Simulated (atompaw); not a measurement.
Building the PAW (atompaw) potential for tellurium (Te) (PBE, scalar-relativistic).

atompaw 4.2.0.5 was run on this input:

```
Te 52
GGA-PBE scalarrelativistic loggrid 1500 logderivrange -16 5 526
5 5 4 0 0 0
5 1 2
0 0 0
c
c
c
v
v
c
c
v
v
c
v
2
1.20 0.85 1.05 0.80
n
n
y
-3.75
n
custom polynom2 7 10 vanderbiltortho besselshape
3 0.5 troulliermartins
0.95
1.20
1.20
1.20
1.20
1.20
PWSCFOUT
UPFDX 0.0125d0 UPFXMIN -7.d0 UPFZMESH 52.d0
END
```

Command:

```bash
atompaw < Te.input > Te.log
```

Resulting log (summary file):

```
Completed calculations for Te (AE)

 Exchange-correlation type: GGA, Perdew-Burke-Ernzerhof

 Radial integration grid is logarithmic
 r0 =   1.6774151E-04 h =   8.7225585E-03   n =      1500 rmax =   8.0000000E+01

 Scalar relativistic calculation

 AEatom converged in  24 iterations
   nz     =  52.00
   delta  =       2.933216172677E-16

 All Electron Orbital energies:
  n  l      occupancy      energy
  1  0      2.0000000E+00 -2.3261613E+03
  2  0      2.0000000E+00 -3.5793448E+02
  3  0      2.0000000E+00 -7.2380333E+01
  4  0      2.0000000E+00 -1.3510244E+01
  5  0      2.0000000E+00 -2.4045080E+00
  2  1      6.0000000E+00 -3.2145453E+02
  3  1      6.0000000E+00 -6.0523162E+01
  4  1      6.0000000E+00 -9.8358314E+00
  5  1      2.0000000E+00 -1.6393421E+00
  3  2      1.0000000E+01 -4.2599857E+01
  4  2      1.0000000E+01 -4.4824973E+00

 Total energy
   Total                    :   -13586.93079711916653

 ---
 Completed calculations for Te (SC)

 Exchange-correlation type: GGA, Perdew-Burke-Ernzerhof

 Radial integration grid is logarithmic
 r0 =   1.6774151E-04 h =   8.7225585E-03   n =      1500 rmax =   8.0000000E+01

 Scalar relativistic calculation

 SCatom converged in   2 iterations
   nz     =  52.00
   delta  =       7.105404308684E-18

 Valence Electron Orbital energies:
  n  l      occupancy      energy
   4  0      2.0000000E+00 -1.3510244E+01
   5  0      2.0000000E+00 -2.4045080E+00
   4  1      6.0000000E+00 -9.8358314E+00
   5  1      2.0000000E+00 -1.6393421E+00
   4  2      1.0000000E+01 -4.4824973E+00

 Total energy
   Total                    :   -13586.93079712437611
   Valence                  :     -834.02855163513232

 PAW parameters:
       lmax =            2
         rc =    1.2048305050718622
        irc =         1019
   rc_shape =   0.84991275975931357
    rc_vloc =    1.0570489953288027
    rc_core =   0.80656763279294408
   Vloc: Norm-conserving Troullier-Martins with l= 3;e=   5.0000E-01
   Projector type: improved polynomial pseudization + Vanderbilt ortho.
   Bessel compensation charge shape zeroed at   8.4991E-01

 Number of basis functions     6
 No.   n  nodes  l      Energy         Cp coeff         Occ
  1    4    3    0   -0.1351024E+02  0.2040912E+00  0.2000000E+01
  2    5    4    0   -0.2404508E+01  0.2607035E+01  0.2000000E+01
  3    4    2    1   -0.9835831E+01  0.2546032E+00  0.6000000E+01
  4    5    3    1   -0.1639342E+01  0.3430712E+01  0.2000000E+01
  5    4    1    2   -0.4482497E+01 -0.2799745E+02  0.1000000E+02
  6  999    2    2   -0.3750000E+01 -0.1281184E+02  0.0000000E+00

 Eigenvalues of overlap operator (in the basis of projectors):
    1        5.20441625E-01
    2        1.43576035E+00
    3        1.97855172E+00
    4        4.45792465E+01
    5        1.24471175E+03
    6        1.11749815E+05

 Orbital leakage outside PAW augmentation regions
   orb  is_core?  %out_of_sphere
   1 0    T           0.00
   2 0    T           0.00
   3 0    T           0.00
   4 0    F           5.73
   5 0    F          91.19
   2 1    T           0.00
   3 1    T           0.00
   4 1    F           9.87
   5 1    F          94.52
   3 2    T           0.00
   4 2    F          23.46

 Summary of PAW energies
   Total valence energy     :   -834.03590374443547
   Smooth energy            :    371.46289274585433
   One center               :  -1205.49879649028981
   Smooth kinetic           :     88.08256535349670
   Vloc energy              :    -39.09138202491628
   Smooth exch-corr         :    -24.64191815214780
   One-center xc            :   -325.25434721858699
```

Note: ghost state, extra bound levels that the all-electron valence spectrum of the same l lacks: s at -66.9 eV. A true bound ghost makes a file unfit for plane-wave use.

The run took about 1.5 s on one core of a shared server CPU.
